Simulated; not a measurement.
Species: Mg II. Configuration: [He] 2s1.5 2p6 3s1.5 (fractional occupations, a model configuration). Method: non-relativistic Kohn-Sham, OLYP, spin-polarised, spherical densities, point nucleus; open shells are filled with parallel spins first; computed with a radial shooting solver on a logarithmic mesh with Libxc functionals.

Local quantities along the radius. ELF = 1/(1 + alpha^2) is the electron localisation function; alpha = (tau - tau_W)/tau_unif compares the Pauli kinetic energy density with that of the uniform gas (summed over spins); -r V(r) is the screened charge that the Kohn-Sham potential of spin up presents (atomic units); r v_xc is r times the local exchange-correlation potential of spin up (hartree bohr); 4 pi r^2 rho is in e/bohr.

r (bohr),ELF,alpha,-r V(r),r v_xc,4 pi r^2 rho
0.005345,1.000,0.007669,11.86,-0.06477,0.3415
0.006075,1.000,0.007851,11.84,-0.07207,0.4335
0.006905,1.000,0.008064,11.81,-0.08027,0.5489
0.007848,1.000,0.008313,11.78,-0.08945,0.6932
0.008849,1.000,0.008586,11.75,-0.09905,0.8603
0.01006,1.000,0.008929,11.72,-0.1104,1.080
0.01143,1.000,0.009335,11.68,-0.1231,1.349
0.01299,1.000,0.009819,11.63,-0.1372,1.679
0.01465,1.000,0.01036,11.59,-0.1518,2.052
0.01665,1.000,0.01106,11.53,-0.1688,2.526
0.01892,1.000,0.01191,11.46,-0.1876,3.091
0.0215,1.000,0.01295,11.38,-0.2081,3.754
0.02425,1.000,0.01417,11.30,-0.2288,4.469
0.02756,1.000,0.01579,11.21,-0.2527,5.335
0.03132,1.000,0.01787,11.10,-0.2782,6.301
0.0356,1.000,0.02056,10.98,-0.3053,7.353
0.04014,0.999,0.02387,10.85,-0.3319,8.394
0.04562,0.999,0.02859,10.71,-0.3612,9.524
0.05184,0.999,0.03510,10.54,-0.3910,10.62
0.05892,0.998,0.04431,10.36,-0.4208,11.62
0.06644,0.997,0.05670,10.17,-0.4478,12.40
0.07551,0.994,0.07624,9.950,-0.4748,12.98
0.08582,0.989,0.1064,9.711,-0.4983,13.23
0.09754,0.977,0.1544,9.451,-0.5168,13.11
0.11,0.951,0.2269,9.187,-0.5275,12.65
0.125,0.889,0.3537,8.881,-0.5299,11.83
0.1421,0.759,0.5640,8.549,-0.5218,10.76
0.1615,0.555,0.8955,8.188,-0.5033,9.619
0.182,0.365,1.320,7.824,-0.4784,8.640
0.2069,0.239,1.786,7.417,-0.4537,7.874
0.2352,0.198,2.012,7.026,-0.4692,7.538
0.2673,0.229,1.837,6.669,-0.5422,7.688
0.3013,0.323,1.449,6.317,-0.6146,8.222
0.3425,0.478,1.044,5.912,-0.6803,9.051
0.3893,0.633,0.7608,5.495,-0.7424,9.910
0.4424,0.742,0.5903,5.074,-0.8003,10.53
0.4988,0.800,0.5001,4.686,-0.8461,10.70
0.5669,0.830,0.4518,4.287,-0.8812,10.32
0.6444,0.838,0.4396,3.911,-0.8973,9.343
0.7323,0.824,0.4614,3.562,-0.8889,7.908
0.8257,0.785,0.5226,3.255,-0.8515,6.333
0.9385,0.694,0.6647,2.938,-0.7730,4.650
1.067,0.513,0.9749,2.637,-0.6660,3.183
1.212,0.269,1.649,2.385,-0.5755,2.074
1.367,0.116,2.754,2.202,-0.5229,1.388
1.553,0.066,3.750,1.978,-0.4240,0.9808
1.766,0.093,3.116,1.887,-0.4487,0.8063
2.007,0.279,1.608,1.931,-0.5988,0.7508
2.263,0.684,0.6801,1.926,-0.6827,0.7186
2.572,0.941,0.2505,1.875,-0.7111,0.6469
2.923,0.991,0.09282,1.729,-0.6273,0.5230
3.322,0.999,0.03515,1.544,-0.4856,0.3738
3.745,1.000,0.01407,1.436,-0.4045,0.2443
4.257,1.000,0.005073,1.427,-0.4127,0.1382
4.838,1.000,0.001707,1.482,-0.4764,0.06859
5.499,1.000,0.0005361,1.501,-0.4992,0.02899
6.2,1.000,0.0001718,1.436,-0.4356,0.01082
7.046,1.000,0.00004820,1.322,-0.3220,0.003032
8.008,1.000,0.00001250,1.208,-0.2081,0.0006608
9.102,1.000,2.911e-06,1.120,-0.1197,0.0001094

On this mesh the ELF has minima near r = 0.24, 1.6 bohr, which separate the shells, and maxima near 0.64 (0.84).

Time and hardware: the run behind this took 0.12 s on one thread of Intel Xeon Platinum 8488C. The host was shared with other jobs, which can slow a run.
